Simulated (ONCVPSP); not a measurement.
## How hard is this Al ONCV potential?

Al, optimised norm-conserving Vanderbilt (ONCV), made with ONCVPSP 4.0.1 (PBEsol, scalar-relativistic). Core [Ne], reference 3s2 3p1. Waves: 3s: rc 2.00 bohr, ncon 3, nbas 7, qcut 3.9 1/bohr, 2 projectors, debl 3.3 Ha; 3p: rc 2.80 bohr, ncon 5, nbas 8, qcut 2.4 1/bohr, 1 projector. Local part: polynomial inside 1.70 bohr (lpopt 5, dvloc0 6 Ha). Core correction: polynomial model core, fcfact 0.3.

Question: For each optimised wave give the share of its norm inside rc, the residual kinetic energy above qcut (Ha) and the cutoffs (Ha) for errors of 10, 1, 0.1 and 0.01 mHa per electron.

Answer:

```tsv
wave	norm inside rc	residual KE	10 mHa	1 mHa	0.1 mHa	0.01 mHa
3s	0.325	5.5e-05	3.4	5.4	7.2	21.7
s projector 2	0.150	1.2e-02	7.7	13.6	42.1	60.7
3p	0.392	9.6e-05	1.2	2.1	3.0	18.2
```

The occupied waves need 5.4 Ha and 7.2 Ha for 1 and 0.1 mHa. The cutoffs count occupied waves only; projector 2 of the s channel, the hardest unoccupied one, needs 14 Ha at the loose tolerance.

The ONCVPSP run behind this took 3 s of wall time on one thread (processor not recorded).
